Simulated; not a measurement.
`C=C(F)[SiH3]` and `C=C(F)S` differ in one atom or group.

PBE0-D4/def2-TZVP geometries, multiplicity 1. Each molecule was computed in one conformer, which needn't be the lowest.

```json
{"property": "HOMO energy (PBE/def2-TZVPP) / eV", "`C=C(F)[SiH3]`": "-6.60"}
{"property": "size of the dipole moment (PBE/def2-TZVPP) / D", "`C=C(F)[SiH3]`": "1.17"}
{"property": "LUMO energy (ωB97M-V/def2-TZVPP) / eV", "`C=C(F)[SiH3]`": "1.70"}
{"property": "HOMO–LUMO gap (B3LYP/def2-TZVPP) / eV", "`C=C(F)[SiH3]`": "6.95"}
{"property": "HOMO–LUMO gap (PBE0/def2-TZVPP) / eV", "`C=C(F)[SiH3]`": "7.40"}
{"property": "HOMO energy (B3LYP/def2-TZVPP) / eV", "`C=C(F)[SiH3]`": "-7.59"}
```

Q: What does the change do to each property? (Estimate.)

A: the program gave:
| property | `C=C(F)S` | shift |
| --- | --- | --- |
| HOMO energy (PBE/def2-TZVPP) / eV | -5.70 | 0.90 |
| size of the dipole moment (PBE/def2-TZVPP) / D | 1.71 | 0.54 |
| LUMO energy (ωB97M-V/def2-TZVPP) / eV | 1.91 | 0.21 |
| HOMO–LUMO gap (B3LYP/def2-TZVPP) / eV | 6.31 | -0.64 |
| HOMO–LUMO gap (PBE0/def2-TZVPP) / eV | 6.81 | -0.59 |
| HOMO energy (B3LYP/def2-TZVPP) / eV | -6.64 | 0.95 |

With PBE0 the HOMO rises by 0.97 eV and the LUMO rises by 0.37 eV, so the gap narrows by about 0.60 eV. PBE moves the HOMO by 0.90 eV and ωB97M-V by 1.07 eV. The zero-point energy changes by -40.7 kJ/mol with -6 modes. Dipoles are sizes alone; their direction can turn.

B3LYP here is the variant with VWN-RPA as its local correlation; programs differ in this.

Positive LUMOs are unbound, so they and the gaps depend on the basis.

Wall-clock times of runs on species here (7 to 9 atoms): PBE0-D4/def2-TZVPP single point (2 runs), 2.3 to 2.4 s each; B97M-V/def2-TZVPP single point (2 runs), 7 to 7.5 s each; wB97M-V/def2-TZVPP single point (2 runs), 7.5 to 9.5 s each; PBE0-D4/def2-TZVP relaxation (2 runs), 20 to 22 s each; PBE0-D4/def2-TZVP vibrational analysis (2 runs), 66 to 94 s each. They ran on 2 threads of Arm Neoverse V2. The hosts were shared, and the program was a development build.
